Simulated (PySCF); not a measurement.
Ga(Cp) (C5H5Ga), SMILES [Ga+].c1cc[cH-]c1 (of its parts, which are bonded in the computed structure), neutral, multiplicity 1.

Coordinates come from a TPSSh-D3(BJ)/def2-SVP optimisation. The isomer is the one that the SMILES or the coordinates give; other isomers of the formula were not compared.

Level of theory: PBE/def2-TZVP (PySCF).

Isolated molecule, no solvent.

```yaml
total_energy: -2117.92738 hartree
point_group: C5v
highest_occupied_level: -5.96 eV
lowest_empty_level: -0.79 eV
orbital_gap: 5.18 eV
dipole_moment: 0.08 D
quadrupole, principal values (traceless, Buckingham form, about the centre of nuclear charge): -7.93, 3.97, 3.97 D·Å
mean_static_polarisability: 86.9 bohr³ (12.87 Å³)
polarisability_principal_values: 83.1, 83.1, 94.4 bohr³
```
